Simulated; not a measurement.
Au, 79 electrons, occupied as [Xe] 4f14 5d10 6s1 (the NIST ground configuration).

All-electron calculation, scalar-relativistic Kohn-Sham, LDA (Slater exchange, VWN5 correlation), spin-polarised, spherical densities, finite nucleus; open shells are filled with parallel spins first (spin-orbit coupling, left out, can overturn this in heavy ions); Fermi nuclear charge, rms radius 5.4371 fm. Program: a radial shooting solver on a logarithmic mesh with Libxc functionals.

Energy parts (eV):
| part | energy |
|---|---|
| total | -516939.29 |
| kinetic | 577901.96 |
| electron-nucleus | -1286229.16 |
| Hartree | 200960.98 |
| exchange-correlation | -9573.07 |

Orbitals (lengths in bohr, moments of r in powers of bohr; <r^-3> diverges for s and p1/2):
orbital,occ.,eigenvalue (eV),<r^2>,<1/r>,<r^4>,<r^-3>
1s up,1,-80676.61,0.0003938,95.62,4.258e-07,-
1s down,1,-80676.59,0.0003938,95.62,4.258e-07,-
2s up,1,-14237.01,0.006003,22.43,0.00006240,-
2s down,1,-14237.01,0.006003,22.43,0.00006240,-
2p up,3,-12317.62,0.005049,19.97,0.00005056,25460
2p down,3,-12317.62,0.005049,19.97,0.00005056,25460
3s up,1,-3360.004,0.03873,8.313,0.002258,-
3s down,1,-3359.997,0.03873,8.313,0.002258,-
3p up,3,-2802.993,0.03978,7.589,0.002478,5821
3p down,3,-2802.986,0.03978,7.589,0.002478,5821
3d up,5,-2205.609,0.03294,7.144,0.001904,723.8
3d down,5,-2205.604,0.03294,7.144,0.001904,723.8
4s up,1,-728.5512,0.1873,3.566,0.05068,-
4s down,1,-728.5404,0.1873,3.566,0.05068,-
4p up,3,-545.7516,0.2140,3.220,0.06777,1404
4p down,3,-545.7390,0.2140,3.220,0.06777,1404
4d up,5,-325.8606,0.2431,2.886,0.09383,152.5
4d down,5,-325.8463,0.2431,2.886,0.09382,152.5
5s up,1,-108.6816,0.9630,1.464,1.352,-
5s down,1,-108.6629,0.9624,1.464,1.350,-
4f up,7,-81.5714,0.3016,2.462,0.1875,29.40
4f down,7,-81.5560,0.3016,2.463,0.1874,29.40
5p up,3,-60.0616,1.303,1.240,2.597,238.5
5p down,3,-60.0181,1.300,1.241,2.579,238.9
5d up,5,-7.2199,3.226,0.8221,22.00,12.93
5d down,5,-6.9632,3.151,0.8297,20.95,13.19
6s up,1,-6.3379,9.207,0.4484,141.5,-
6s down,0,-5.7412,9.362,0.4476,149.5,-
6p up,0,-1.0587,25.32,0.2776,1294,8.261
6p down,0,-0.6492,31.66,0.2569,2246,6.864

The highest occupied level is 6s up at -6.338 eV. Summed over all electrons, <r^2> = 59.83 bohr^2, which gives a Langevin (diamagnetic) susceptibility term of -47.4 x 10^-6 cm^3/mol.

Run time: the calculation behind this took 9.2 s of wall time on one thread (processor not recorded).
